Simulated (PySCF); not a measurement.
Ranking problems on computed properties.

Species are written as SMILES; each is one conformer at its optimised geometry, gas phase, non-relativistic unless stated; the electronic structure was computed with PySCF and density fitting.

The conformers computed, where there is a choice (atom-mapped SMILES and torsion angles):
- `[F:1][CH2:2][C:3]1=[N:4][S:5][N:6][CH2:7]1`: F1–C2–C3–N4 -176°
- `[F:1][CH2:2][C:3]1[CH:4]=[N:5][S:6][NH:7]1`: F1–C2–C3–C4 -117°
- `[CH3:1][S:2][Si:3]([CH3:4])[SiH2:5][OH:6]`: C1–S2–Si3–C4 -179°, S2–Si3–Si5–O6 83°, H–O6–Si5–Si3 61°
- `[CH2:1][Si@H:2]([SiH2:3][OH:4])[S:5][CH3:6]`: C1–Si2–Si3–O4 62°, C1–Si2–S5–C6 -65°, H–O4–Si3–Si2 180°
- `[CH:1]#[C:2]/[C:3]([F:4])=[C:5](\[F:6])[CH2:7][F:8]`: C3–C5–C7–F8 93°
- `[CH2:1]=[C:2]([C:3]#[N:4])[C:5](=[CH2:6])[C:7](=[CH2:8])[C:9]#[N:10]`: C1–C2–C5–C6 -147°, C2–C5–C7–C8 33°
- `[CH3:1][C:2]([F:3])([F:4])[O:5][CH:6]=[C:7]=[O:8]`: C1–C2–O5–C6 180°, C2–O5–C6–C7 -1°
- `[F:1][C:2]([F:3])([F:4])[CH:5]=[C:6]1[CH:7]=[CH:8]1`: F1–C2–C5–C6 -121°
- `[CH2:1]=[C:2]([C:3]#[C:4][C:5]([F:6])([F:7])[F:8])[CH:9]=[O:10]`: C1–C2–C9–O10 0°

Problem. Rank by isotropic g value, lowest first (unrestricted B3LYP/pcH-1, mean-field spin–orbit at GFN2-xTB geometries).
A. `FC[C]1C=NSN1` [radical]
B. `CS[Si](C)[SiH2]O` [radical]
C. `[CH2][Si@H]([SiH2]O)SC` [radical]
D. `FCC1=NS[N]C1` [radical]

Solution. C (2.00279), A (2.00374), D (2.00448), B (2.00691).

Problem. By how much do the two ends of that ranking differ?

Solution. By 0.00412, between `CS[Si](C)[SiH2]O` [doublet state] and `[CH2][Si@H]([SiH2]O)SC` [doublet state].

Problem. Rank by lowest triplet excitation (Tamm–Dancoff), highest first (TDA PBE0/def2-SVPD at GFN2-xTB geometries).
A. `CC(F)(F)OC=C=O`
B. `FC(F)(F)C=C1C=C1`
C. `C=C(C#N)C(=C)C(=C)C#N`
D. `C#C/C(F)=C(\F)CF`

Solution. B (3.50 eV), D (3.18 eV), C (2.90 eV), A (2.31 eV).

Problem. Give the two extremes of that set in kJ/mol.

Solution. `CC(F)(F)OC=C=O`: 223 kJ/mol; `FC(F)(F)C=C1C=C1`: 338 kJ/mol.

Problem. Rank by lowest singlet excitation, highest first (TDDFT PBE0/def2-SVPD at GFN2-xTB geometries).
A. `CC(F)(F)OC=C=O`
B. `C=C(C#N)C(=C)C(=C)C#N`
C. `C=C(C=O)C#CC(F)(F)F`
D. `C(/C#C)(=C(/F)CF)F`

Solution. D (5.44 eV), B (4.51 eV), C (3.48 eV), A (2.79 eV).

Problem. Rank by HOMO–LUMO gap, lowest first (PBE0/def2-SVPD at GFN2-xTB geometries).
A. `C(F)/C(F)=C(/C#C)F`
B. `C=C(C#CC(F)(F)F)C=O`
C. `C(=C1C=C1)C(F)(F)F`
D. `C=C(C#N)C(=C)C(=C)C#N`
E. `CC(F)(F)OC=C=O`

Solution. E (4.92 eV), B (5.30 eV), D (5.40 eV), C (5.74 eV), A (5.88 eV).

Problem. Rank by dipole moment, lowest first (PBE0/def2-SVPD at GFN2-xTB geometries).
A. `FC(F)(F)C=C1C=C1`
B. `C=C(C#CC(F)(F)F)C=O`
C. `CC(F)(F)OC=C=O`
D. `C=C(C#N)C(=C)C(=C)C#N`

Solution. B (1.77 D), C (2.64 D), D (3.34 D), A (4.88 D).

Problem. Rank by HOMO energy, lowest first (PBE0/def2-SVPD at GFN2-xTB geometries).
A. `C=C(C#N)C(=C)C(=C)C#N`
B. `C=C(C#CC(F)(F)F)C=O`
C. `CC(F)(F)OC=C=O`
D. `FC(F)(F)C=C1C=C1`

Solution. B (-8.29 eV), A (-7.73 eV), D (-7.03 eV), C (-6.85 eV).

Problem. Give the two extremes of that set in hartree.

Solution. `C=C(C#CC(F)(F)F)C=O`: -0.305 Eh; `CC(F)(F)OC=C=O`: -0.252 Eh.

Cost: 9 timed runs behind this (inputs of 11 to 16 atoms) needed 20 to 95 s of wall time each (median 57 s), on one thread of various Arm Neoverse and Intel Xeon processors. The hosts were shared, so the times are rough.
